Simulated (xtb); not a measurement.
xtb input (GFN2-xTB):

```bash
xtb mol.xyz --gfn 2 --ohess tight --chrg 1 --uhf 1
```
mol.xyz:
```
3

Si    -0.05613365    -0.06190399     0.68728822
H     -0.69169355    -0.83247522    -0.33425794
F      0.72130751     0.92773247    -0.43272800
```

End of the output:

```
    mode    ω/cm⁻¹     T·S(HO)/kcal·mol⁻¹    T·S(FR)/kcal·mol⁻¹   T·S(vib)
   ------------------------------------------------------------------------
   ------------------------------------------------------------------------

   temp. (K)  partition function   enthalpy   heat capacity  entropy
                                   cal/mol     cal/K/mol   cal/K/mol   J/K/mol
 298.15  VIB   1.16                  209.100      1.850      1.002
         ROT  0.287E+04              888.752      2.981     18.804
         INT  0.334E+04             1097.852      4.831     19.806
         TR   0.323E+27             1481.254      4.968     37.519
Note: The following floating-point exceptions are signalling: IEEE_DENORMAL
normal termination of xtb
         TOT                        2579.1060     9.7995    57.3246   239.8461

       T/K    H(0)-H(T)+PV         H(T)/Eh          T*S/Eh         G(T)/Eh
   ------------------------------------------------------------------------
    298.15    0.411007E-02    0.123339E-01    0.272368E-01   -0.149029E-01
   ------------------------------------------------------------------------

         :::::::::::::::::::::::::::::::::::::::::::::::::::::
         ::                  THERMODYNAMIC                  ::
         :::::::::::::::::::::::::::::::::::::::::::::::::::::
         :: total free energy          -6.488553754882 Eh   ::
         ::.................................................::
         :: total energy               -6.473650853090 Eh   ::
         :: zero point energy           0.008223794047 Eh   ::
         :: G(RRHO) w/o ZPVE           -0.023126695839 Eh   ::
         :: G(RRHO) contrib.           -0.014902901792 Eh   ::
         :::::::::::::::::::::::::::::::::::::::::::::::::::::

optimized geometry written to: xtbopt.xyz

           -------------------------------------------------
          | TOTAL ENERGY               -6.473650853090 Eh   |
          | TOTAL ENTHALPY             -6.461316991947 Eh   |
          | TOTAL FREE ENERGY          -6.488553754882 Eh   |
          | GRADIENT NORM               0.000116945647 Eh/α |
          | HOMO-LUMO GAP               1.841454507369 eV   |
           -------------------------------------------------

------------------------------------------------------------------------
------------------------------------------------------------------------
 total:
 SCF:
 ANC optimizer:
 analytical hessian:
```
